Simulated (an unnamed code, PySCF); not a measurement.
C₄H₁₃FSi₂ (SMILES C[Si](C)(C)C[SiH2]F), singlet, at a GFN2-xTB geometry, with bond 8-1 at 1.8 times its length. Base run: CASSCF(4,3)/STO-3G (PySCF).

Here is a job for PySCF.
```python
from pyscf import gto, scf, mcscf
import numpy

mol = gto.Mole()
mol.atom = '''
    Si    2.171668   -0.103238   -0.077107
    F     1.991023   -0.523226    1.471815
    C     0.665147    0.905059   -0.606765
    Si   -1.050610    0.133191   -0.222639
    C    -2.387457    1.184964   -1.091319
    C    -1.113924   -1.649787   -0.895210
    C    -1.354116    0.136464    1.657432
    H     4.399916    1.286241   -0.088699
    H     2.295708   -1.375647   -0.775153
    H     0.711628    1.884387   -0.129399
    H     0.735599    1.093178   -1.677481
    H    -2.259289    1.180467   -2.169460
    H    -3.382349    0.805891   -0.880023
    H    -2.356691    2.219392   -0.762953
    H    -0.859677   -1.687816   -1.950350
    H    -0.416510   -2.290767   -0.365163
    H    -2.104791   -2.079252   -0.782527
    H    -0.556303   -0.380769    2.180081
    H    -1.400497    1.147700    2.050779
    H    -2.288339   -0.355956    1.910486
'''
mol.basis = 'sto-3g'
mol.charge = 0
mol.spin = 0
mol.verbose = 3
mol.build()

mf = scf.RHF(mol)
mf.kernel()
mc = mcscf.CASSCF(mf, 3, 4)
mc.fix_spin_(ss=0.0)
mc.kernel()
occ = numpy.linalg.eigvalsh(mc.fcisolver.make_rdm1(mc.ci, mc.ncas, mc.nelecas))[::-1]
ss = mc.fcisolver.spin_square(mc.ci, mc.ncas, mc.nelecas)[0]
print('natural occupations', occ.round(4), ' <S^2>', round(ss, 4))
```

Programs used: unnamed code, PySCF; a row that names a program was run with it.

The base run was repeated with changes; each row names its change, and settings that it needs were set with it.

```json
[
 {"change": "base", "ΔE vs base (kcal/mol)": "0.000", "natural occupations": "2.00 1.59 0.42", "<S^2> of the state": "0.00"},
 {"change": "conv_tol = 1e-5", "ΔE vs base (kcal/mol)": "0.133", "natural occupations": "2.00 1.58 0.42", "<S^2> of the state": "0.00"},
 {"change": "code = unnamed", "ΔE vs base (kcal/mol)": "0.020", "natural occupations": "-", "<S^2> of the state": "-"},
 {"change": "code = unnamed; correction = SC-NEVPT2, all electrons", "ΔE vs base (kcal/mol)": "-189.0", "natural occupations": "-", "<S^2> of the state": "-"},
 {"change": "active space = 10 electrons, 8 orbitals", "ΔE vs base (kcal/mol)": "(withheld)", "natural occupations": "(withheld)", "<S^2> of the state": "0.00"},
 {"change": "orbitals = fixed (CASCI)", "ΔE vs base (kcal/mol)": "5.84", "natural occupations": "2.00 1.61 0.39", "<S^2> of the state": "0.00"},
 {"change": "state_average = 2 states", "ΔE vs base (kcal/mol)": "(withheld)", "natural occupations": "-", "<S^2> of the state": "-"},
 {"change": "active space = 8 electrons, 8 orbitals", "ΔE vs base (kcal/mol)": "-25.60", "natural occupations": "1.98 1.98 1.98 1.58 0.42 0.03 0.02 0.02", "<S^2> of the state": "0.00"},
 {"change": "start = MP2 natural orbitals", "ΔE vs base (kcal/mol)": "0.000", "natural occupations": "2.00 1.59 0.42", "<S^2> of the state": "0.00"},
 {"change": "fix_spin_ = off", "ΔE vs base (kcal/mol)": "0.000", "natural occupations": "2.00 1.59 0.42", "<S^2> of the state": "0.00"},
 {"change": "active space = 8 electrons, 6 orbitals", "ΔE vs base (kcal/mol)": "(withheld)", "natural occupations": "(withheld)", "<S^2> of the state": "0.00"}
]
```

Question: Complete the blanks.

Answer: 
- active space = 10 electrons, 8 orbitals, ΔE vs base (kcal/mol): -17.56
- active space = 10 electrons, 8 orbitals, natural occupations: 2.00 2.00 1.98 1.98 1.58 0.42 0.02 0.02
- state_average = 2 states, ΔE vs base (kcal/mol): 16.27
- active space = 8 electrons, 6 orbitals, ΔE vs base (kcal/mol): -8.70
- active space = 8 electrons, 6 orbitals, natural occupations: 2.00 2.00 1.98 1.58 0.42 0.02

Active orbitals are taken around the Fermi level unless the row says otherwise; CASSCF can end in different local minima, and two programs can end on different orbitals. State-averaged rows give the lowest state.
